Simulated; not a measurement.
Reactions of CH$_{9}$GaSSi$_{2}$, SMILES `C[SiH2]S[SiH2][GaH2]`.

Isolated molecules relaxed with PBE0-D4/def2-TZVP; ΔE leaves out vibrations. CCSD(T)/CBS adds triple-zeta CCSD(T) − MP2 to the extrapolated MP2 energy (def2 sets, frozen cores). This one scheme is used for every species. Functionals use def2-TZVPP. For As, Ga, Ge outer-core shells are correlated without core-valence functions, which leaves a few kJ/mol of doubt a bond. Scalar relativity is left out up to krypton. One conformer a species, not always the lowest. Close contacts that the SMILES don't draw, and that count in the energies: Ga···S 2.53 Å in `S[PH][GaH2]`.

| reaction | PBE-D4 (kJ/mol) | B2PLYP (kJ/mol) |
| --- | --- | --- |
| `C[SiH2]S[SiH2][GaH2]` + `[AsH3]` → `[GaH2][AsH2]` + `C[SiH2]S[SiH3]` | -34 | -52 |
| `C[SiH2]S[SiH2][GaH2]` + `O[AsH2]` → `C[SiH2][AsH]O` + `S[SiH2][GaH2]` | 39 | 38 |
| `C[SiH2]S[SiH2][GaH2]` + CH₃NH₂ → `C[NH][GaH2]` + `C[SiH2]S[SiH3]` | -24 | -48 |
| `C[SiH2]S[SiH2][GaH2]` + `O[SiH2]F` → `C[SiH2][SiH](O)F` + `S[SiH2][GaH2]` | 70 | 77 |
| `C[SiH2]S[SiH2][GaH2]` + `[SiH3]P` → `P[SiH2][GaH2]` + `C[SiH2]S[SiH3]` | 5 | -4 |
| `C[SiH2]S[SiH2][GaH2]` + `C[SiH](S)Cl` → `C[SiH2]S[SiH](C)Cl` + `S[SiH2][GaH2]` | 1 | -2 |
| `C[SiH2]S[SiH2][GaH2]` + `BC(F)[SiH2]F` → `B[CH]([GaH2])[SiH2]F` + `C[SiH2]S[SiH2]F` | -240 | -275 |
| `C[SiH2]S[SiH2][GaH2]` + `S[SiH](Cl)Cl` → `C[SiH2]S[SiH](Cl)Cl` + `S[SiH2][GaH2]` | -1 | -3 |
| `C[SiH2]S[SiH2][GaH2]` + `[NH2][GeH3]` → `C[SiH2][NH][GeH3]` + `S[SiH2][GaH2]` | 22 | 4 |
| `C[SiH2]S[SiH2][GaH2]` + `PS` → `S[PH][GaH2]` + `C[SiH2]S[SiH3]` | -40 | -46 |

Give the CCSD(T)/CBS values in the same order. (Best estimate.)

The calculation gave: -42, 47, -38, 87, 4, 2, -281, 1, 14, -44 kJ/mol.

Largest T1 diagnostic: 0.015, for `C[NH][GaH2]`.

Wall-clock times of runs on species here (4 to 15 atoms): PBE-D4/def2-TZVPP single point (24 runs), 0.35 to 7.5 s each on 2 to 4 threads, plus one NVIDIA H100 GPU for 3 of the runs; PBE0-D4/def2-TZVP vibrational analysis (20 runs), 4.7 s to 4.6 min each on 2 to 4 threads, plus one NVIDIA H100 GPU for one of the runs. They ran on various AMD EPYC and Arm Neoverse processors (where recorded). Some hosts and some GPUs were shared, and the program was a development build.
